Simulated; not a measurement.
Results of a calculation; reference values are marked as such.
Species: the radium ion Ra2+. Configuration: [Rn]. Code: a radial shooting solver on a logarithmic mesh with Libxc functionals. Model: scalar-relativistic Kohn-Sham, exchange-only LDA, spin-polarised, spherical densities, point nucleus. Some entries of the table are withheld. Estimate them.

orbital  occ.  eigenvalue (eV)  r(max) (bohr)  <r^2> (bohr^2)
1s          2              (1)       0.008778       0.0002961
2s          2        -19154.24        0.05165        0.004451
2p          6              (2)        0.04365        0.003898
3s          2        -4758.674         0.1459         0.02854
3p          6        -3912.222         0.1476         0.03015
3d         10              (3)         0.1204         0.02503
4s          2        -1174.519         0.3259          0.1335
4p          6        -897.6592         0.3465             (4)
4d         10        -602.5114         0.3504          0.1703
4f         14        -283.2713            (5)          0.1773
5s          2        -253.2311         0.6880          0.5976
5p          6        -170.3104         0.7650          0.7658
5d         10         -80.0070         0.8820           1.132
6s          2         -46.0336          1.514           3.113
6p          6         -27.4477          1.829           4.823
7s          0         -11.8684            (6)           17.51
5f          0          -7.1284          1.450           7.883

Answer. 
(1) 1s eigenvalue (eV): -104174.4
(2) 2p eigenvalue (eV): -16139.27
(3) 3d eigenvalue (eV): -3128.047
(4) 4p <r^2> (bohr^2): 0.1546
(5) 4f r(max) (bohr): 0.3076
(6) 7s r(max) (bohr): 3.618

Cost: the run behind this took 0.35 s of wall time on one thread (processor not recorded).
